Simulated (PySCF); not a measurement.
Compound: C6H14O2.
Atom-mapped SMILES: `[CH3:1][CH2:2][CH2:3][CH:4]([O:5][CH3:6])[O:7][CH3:8]` (hydrogens: H9, H10, H11 on C1; H12, H13 on C2; H14, H15 on C3; H16 on C4; H17, H18, H19 on C6; H20, H21, H22 on C8)

Structure used (PBE0-D3(BJ)/def2-SVP), in Å, numbered top down from 1:
```
atom  x, y, z in Å
C1     3.0465   -0.5357    0.2264
C2     1.6042   -0.1759    0.5410
C3     0.7627    0.0502   -0.7061
C4    -0.6880    0.3805   -0.4004
O5    -0.7204    1.5517    0.3274
C6    -2.0068    2.0314    0.6023
O7    -1.3200   -0.6275    0.3494
C8    -1.7867   -1.7122   -0.3891
H9     3.5439    0.2616   -0.3497
H10    3.6326   -0.6945    1.1444
H11    3.1113   -1.4598   -0.3714
H12    1.5622    0.7342    1.1598
H13    1.1339   -0.9706    1.1428
H14    0.7889   -0.8439   -1.3527
H15    1.1751    0.8777   -1.3072
H16   -1.2590    0.5074   -1.3535
H17   -1.8946    2.9837    1.1377
H18   -2.5767    2.2148   -0.3302
H19   -2.5803    1.3280    1.2273
H20   -0.9696   -2.3154   -0.8292
H21   -2.3584   -2.3588    0.2911
H22   -2.4547   -1.3937   -1.2142
```

The calculation used TDDFT PBE0/def2-SVPD, vertical, gas phase, core orbitals frozen in the response in PySCF.

Lowest singlets, with some entries withheld (?).

| state | E (eV) | f | main configurations (H = HOMO, L = LUMO) |
| --- | --- | --- | --- |
| S1 | 7.04 | 0.023 | H→L (95%) |
| S2 | 7.44 | 0.015 | H-1→L (79%) |
| S3 | 7.71 | 0.0067 | H→L+1 (77%), H→L+2 (11%) |
| S4 | 7.83 | 0.046 | H→L+2 (56%), H→L+3 (30%) |
| S5 | 7.86 | 0.0069 | H→L+3 (64%), H→L+2 (22%) |
| S6 | ? | 0.0078 | H-1→L+1 (58%), H-1→L+2 (26%), H-1→L (8%) |
| S7 | ? | 0.0083 | H-1→L+2 (59%), H-1→L+1 (26%) |
| S8 | ? | 0.0078 | H-1→L+3 (85%) |
| S9 | ? | 0.0091 | H→L+4 (54%), H→L+5 (15%), H→L+6 (14%) |
| S10 | ? | 0.0046 | H-2→L (78%) |

Fill in the withheld entries.

- S6: E = 8.00 eV
- S7: E = 8.20 eV
- S8: E = 8.23 eV
- S9: E = 8.44 eV
- S10: E = 8.51 eV

How far apart are S4 and S6, in eV and cm⁻¹?

8.005 − 7.827 = 0.178 eV, or about 1430 cm⁻¹.

What is the mean static polarisability from the same response equations?

85.5 au (12.67 Å³), with principal values 75.8, 85.8 and 95.0 au.

Where do the lowest triplets lie (Tamm–Dancoff)?

T1 6.87 eV, H→L (91%); T2 7.28 eV, H-1→L (69%), H-1→L+1 (8%); T3 7.62 eV, H→L+1 (46%), H→L+2 (24%), H-1→L (9%); T4 7.69 eV, H→L+3 (48%), H→L+2 (29%). E(S1) − E(T1) = +0.17 eV.

All these states lie below the vertical ionisation energy of 9.45 eV (ΔSCF).

One conformer stands for the species.

Timing: the TDDFT PBE0/def2-SVPD run behind this (22 atoms in its input) took 8.6 min of wall time on one thread (processor not recorded).
